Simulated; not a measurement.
Abridged output of a molecular run:

```
Functional definition: HF
1104 factors; integrals over basis functions are off by at most 1.2e-3 eV
mean field evaluation 1: about -77442.3608 eV, gradient 2.7e1 eV
mean field evaluation 2: about -77442.4527 eV, gradient 2.7e1 eV
mean field evaluation 4: about -77444.4972 eV, gradient 4.6e0 eV
mean field evaluation 8: about -77444.5527 eV, gradient 2.6e-1 eV
mean field evaluation 16: about -77444.3993 eV, gradient 4.5e0 eV
mean field -77444.55302623 eV, -2846.0348299105 hartree, gradient 7.5e-6 eV, S^2 0.000000; 0 other end points of the search recorded, 0 dependent functions left out
17 core orbitals not correlated: weight in the atoms' cores, before any rotation towards them, 1.000 or more for the frozen orbitals, at most 0.000 for the correlated occupied ones
reference -77444.55302623 eV, -2846.0348299105 hartree; 20, 20 occupied and 75, 75 virtual orbitals, 1104 factors
second order -22.18208554 eV of doubles, -0.00000000 eV of singles
cycle   1  -22.46630095 eV  change   -2.8e-1 eV  update   1.2e-1
cycle   2  -23.09926324 eV  change   -6.3e-1 eV  update   3.7e-2
cycle   3  -23.25853468 eV  change   -1.6e-1 eV  update   2.0e-2
cycle   4  -23.24834622 eV  change    1.0e-2 eV  update   5.0e-3
cycle   5  -23.24873641 eV  change   -3.9e-4 eV  update   2.1e-3
cycle   6  -23.24944945 eV  change   -7.1e-4 eV  update   6.0e-4
cycle   7  -23.24894542 eV  change    5.0e-4 eV  update   2.2e-4
cycle   8  -23.24892450 eV  change    2.1e-5 eV  update   8.8e-5
cycle   9  -23.24895607 eV  change   -3.2e-5 eV  update   3.0e-5
perturbative correction -0.72091783 eV, -0.0264932417 hartree
Total energy: -77468.52290013 eV, -2846.9157065290 hartree
```

Its atoms:

Z-matrix (Å, degrees):
```
C
C 1 1.328
Cl 1 1.715 2 123.3
H 1 1.079 2 121.1 3 180.0
O 2 1.344 1 123.3 3 0.0
H 2 1.089 1 118.8 3 -180.0
As 5 1.813 2 117.2 1 -180.0
H 7 1.525 5 94.6 2 -134.0
H 7 1.525 5 94.6 2 134.0
```

Q: Which basis set was used?
A. def2-QZVPP
B. cc-pV(T+d)Z
C. def2-TZVPP
D. def2-SVP

A: D. It gives 112 functions.

Q: Write the keys of the input that set method, charge and spin (a neutral closed shell needs none for the last two).

A: 
```yaml
correlation: {method: ccsd_t}
```

Wall times of runs on this molecule (9 atoms): CCSD(T)/def2-SVP single point, 8.5 s; CCSD(T)/def2-TZVPP single point, 3.5 min. They ran on 4 threads (processor not recorded). The program was a development build.
